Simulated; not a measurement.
One change: `C=[N][AlH2]` becomes `C=[N][AlH][NH2]`.

PBE0-D4/def2-TZVP geometries, multiplicity 1. Each molecule was computed in one conformer, which needn't be the lowest.

```json
{"property": "HOMO–LUMO gap (PBE/def2-TZVPP) / eV", "`C=[N][AlH2]`": "3.46"}
{"property": "HOMO energy (PBE/def2-TZVPP) / eV", "`C=[N][AlH2]`": "-5.56"}
{"property": "zero-point energy (PBE0-D4/def2-TZVP) / kJ/mol", "`C=[N][AlH2]`": "113.3"}
{"property": "size of the dipole moment (PBE/def2-TZVPP) / D", "`C=[N][AlH2]`": "1.48"}
{"property": "ideal-gas entropy at 298 K and 1 bar (rigid rotor, harmonic PBE0-D4/def2-TZVP) / J/(mol·K)", "`C=[N][AlH2]`": "279"}
{"property": "size of the dipole moment (B3LYP/def2-TZVPP) / D", "`C=[N][AlH2]`": "1.44"}
```

(1) What does the change do to each property? (Estimate.)

Answers

(1) Computed: 
```json
{"property": "HOMO–LUMO gap (PBE/def2-TZVPP) / eV", "`C=[N][AlH][NH2]`": "3.12", "shift": "-0.34"}
{"property": "HOMO energy (PBE/def2-TZVPP) / eV", "`C=[N][AlH][NH2]`": "-5.06", "shift": "0.50"}
{"property": "zero-point energy (PBE0-D4/def2-TZVP) / kJ/mol", "`C=[N][AlH][NH2]`": "163.1", "shift": "49.8"}
{"property": "size of the dipole moment (PBE/def2-TZVPP) / D", "`C=[N][AlH][NH2]`": "1.26", "shift": "-0.22"}
{"property": "ideal-gas entropy at 298 K and 1 bar (rigid rotor, harmonic PBE0-D4/def2-TZVP) / J/(mol·K)", "`C=[N][AlH][NH2]`": "328", "shift": "49"}
{"property": "size of the dipole moment (B3LYP/def2-TZVPP) / D", "`C=[N][AlH][NH2]`": "1.23", "shift": "-0.21"}
```

With PBE0 the HOMO rises by 0.42 eV and the LUMO rises by 0.12 eV, so the gap narrows by about 0.30 eV. PBE moves the HOMO by 0.50 eV and ωB97M-V by 0.42 eV. The zero-point energy changes by 49.8 kJ/mol with +6 modes. Dipoles are sizes alone; their direction can turn.

B3LYP here is the variant with VWN-RPA as its local correlation; programs differ in this.

Positive LUMOs are unbound, so they and the gaps depend on the basis.

Wall-clock times of runs on species here (7 to 9 atoms): PBE0-D4/def2-TZVPP single point (2 runs), 1.7 to 2.9 s each; B97M-V/def2-TZVPP single point (2 runs), 6 to 10 s each; wB97M-V/def2-TZVPP single point (2 runs), 7 to 12 s each; PBE0-D4/def2-TZVP relaxation (2 runs), 14 to 24 s each; PBE0-D4/def2-TZVP vibrational analysis (2 runs), 51 s to 2 min each. They ran on 2 threads of Arm Neoverse V1. The hosts were shared, and the program was a development build.
